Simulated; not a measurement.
Values are calculated unless marked as measured or tabulated.
All-electron atom: Sr I in [Kr] 5s2 (the NIST ground configuration).

Code: a radial shooting solver on a logarithmic mesh with Libxc functionals. Model: scalar-relativistic Kohn-Sham, r2SCAN, spin-polarised, spherical densities, finite nucleus; meta-GGA in the generalised Kohn-Sham scheme; Fermi nuclear charge, rms radius 4.224 fm.

Energy parts (hartree):
total: -3179.98270
kinetic: 3261.09006
electron-nucleus: -7657.67131
Hartree: 1321.94426
exchange-correlation: -105.34572

Orbitals (lengths in bohr, moments of r in powers of bohr; <r^-3> diverges for s and p1/2; r(max) is where P^2 peaks):
orbital  occ.  eigenvalue (hartree)  <r^-3>   r(max)
1s          2             -587.1075       -  0.02554
2s          2             -79.89749       -   0.1450
2p          6             -70.90902    1803   0.1161
3s          2             -12.54235       -   0.4351
3p          6              -9.60889   279.4   0.4305
3d         10              -4.78417   35.15   0.3779
4s          2              -1.55741       -    1.192
4p          6              -0.86979   30.72    1.326
5s          2              -0.13157       -    3.759
5p          0              -0.04399   1.792    4.792
4d          0              -0.03913  0.9518    2.051

The highest occupied level is 5s at -3.580 eV. Summed over all electrons, <r^2> = 70.75 bohr^2, which gives a Langevin (diamagnetic) susceptibility term of -56 x 10^-6 cm^3/mol. The density falls to 0.001 e/bohr^3 at r = 5.31 bohr. The electron density at the nucleus is 6.194e+04 e/bohr^3 (large components only).

Timing: the run behind this needed 0.28 s of wall time on one thread (processor not recorded).
